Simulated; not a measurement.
A set of 12 reactions (hydrogen abstraction), with CCSD(T)/CBS values in kJ/mol:

```json
{"reaction": "`[SH][GeH]([Cl])[Cl]` + `[OH]`• → `[SH][Ge]([Cl])[Cl]`• + H₂O", "ΔE": "-172.4"}
{"reaction": "`CO[SiH2]OC` + F• → `CO[SiH]OC`• + H–F", "ΔE": "-168.3"}
{"reaction": "`[OH][GaH][Br]` + H• → `[OH][Ga][Br]`• + H₂", "ΔE": "-101.1"}
{"reaction": "`[OH][GaH][F]` + `[OH]`• → `[OH][Ga][F]`• + H₂O", "ΔE": "-168.3"}
{"reaction": "`C[SiH2]N` + `[CH3]`• → `C[SiH]N`• + CH₄", "ΔE": "-65.7"}
{"reaction": "`[OH][GaH][Br]` + `[OH]`• → `[OH][Ga][Br]`• + H₂O", "ΔE": "-170.1"}
{"reaction": "`F[SiH2][SiH3]` + `[SiH3]`• → `F[SiH][SiH3]`• + SiH₄", "ΔE": "-4.4"}
{"reaction": "`CN([SiH3])[SiH3]` + `[CH3]`• → `CN([SiH2])[SiH3]`• + CH₄", "ΔE": "-69.8"}
{"reaction": "`CO[SiH2]OC` + Cl• → `CO[SiH]OC`• + HCl", "ΔE": "-22.9"}
{"reaction": "`Cl[SiH2][NH][GeH2][Cl]` + `[OH]`• → `Cl[SiH][NH][GeH2][Cl]`• + H₂O", "ΔE": "-116.2"}
{"reaction": "`[OH][SnH]([OH])[Cl]` + `[CH3]`• → `[OH][Sn]([OH])[Cl]`• + CH₄", "ΔE": "-145.6"}
{"reaction": "H₂O + `F[C](F)F`• → `[OH]`• + `FC(F)F`", "ΔE": "50.7"}
```

Program: an electronic-structure code. Geometries: PBE0-D4/def2-TZVP. ΔE: electronic, gas phase. CCSD(T)/CBS is the MP2 limit (def2-TZVPP, def2-QZVPP) plus CCSD(T) − MP2 in def2-TZVPP, frozen cores. This one scheme is used for every species, atoms too. Functionals use def2-TZVPP. Open shells (•) are unrestricted, without spin–orbit coupling. Spin–orbit coupling would lower the free atoms: a little for Cl, F. Elements past krypton have def2 core potentials. Bonds to Br, Ga, Ge, Sn are less sure, by a few kJ/mol each and by 10 to 20 or more in all where they break to atoms, as the def2 sets lack core-valence functions. Scalar relativity is left out up to krypton. Each species was taken in one conformer, which may not be the lowest.

**Question.** Give the mean, mean absolute and largest difference (level minus CCSD(T)/CBS, kJ/mol) for: PBE-D4, r2SCAN-D4, PBE0-D4, ωB97X-V, B2PLYP, PBE, PBE0, HF/def2-TZVPP, MP2/def2-TZVPP, SCS-MP2/def2-TZVPP, CCSD(T)/def2-TZVPP, HF/def2-QZVPP, MP2/def2-QZVPP, HF/CBS(def2). (Best estimate.)

**Answer.** Computed: 
```
             level   mean  mean absolute  largest
            PBE-D4  -20.2           23.4    -33.8
         r2SCAN-D4   -5.7            7.0    -19.7
           PBE0-D4   -6.2            6.6    -15.5
           ωB97X-V    3.5            6.3     14.5
            B2PLYP   -3.5            5.0    -14.4
               PBE  -20.5           23.8    -34.4
              PBE0   -6.5            7.0    -15.8
     HF/def2-TZVPP   44.5           54.2    104.7
    MP2/def2-TZVPP   -6.6           10.3    -19.7
SCS-MP2/def2-TZVPP    1.8            3.2      7.8
CCSD(T)/def2-TZVPP    3.5            5.3     12.5
     HF/def2-QZVPP   43.8           53.2    102.9
    MP2/def2-QZVPP   -8.8           13.5    -23.7
      HF/CBS(def2)   43.7           53.1    102.6
```

The largest T1 diagnostic in the set is 0.018, for `[OH][Sn]([OH])[Cl]`• (customary mark 0.045).

CCSD(T)/CBS is a level of theory with its own doubt, and the functionals carry their triple-zeta basis error, so these figures describe this set and don't rank the functionals.

Wall-clock times of runs on species here (2 to 13 atoms): PBE-D4/def2-TZVPP single point (29 runs), 0.1 to 7.5 s each on 2 to 4 threads, plus one NVIDIA H100 GPU for one of the runs; r2SCAN-D4/def2-TZVPP single point (29 runs), 0.2 to 16 s each on 2 to 4 threads, plus one NVIDIA H100 GPU for one of the runs; wB97X-V/def2-TZVPP single point (29 runs), 0.15 to 31 s each on 2 to 4 threads, plus one NVIDIA H100 GPU for one of the runs; CCSD(T)/def2-TZVPP single point (29 runs), 0.1 s to 5 min each on 2 to 4 threads, plus one NVIDIA H100 GPU for 6 of the runs; MP2/def2-QZVPP single point (16 runs), 3.3 to 28 s each on 2 to 4 threads, plus one NVIDIA H100 GPU for 3 of the runs; PBE0-D4/def2-TZVP vibrational analysis (25 runs), 0.15 s to 3.4 min each on 2 to 4 threads, plus one NVIDIA H100 GPU for one of the runs. They ran on various AMD EPYC, Arm Neoverse and Intel Xeon processors (where recorded). Some hosts and some GPUs were shared, so the times are rough. The program was a development build.
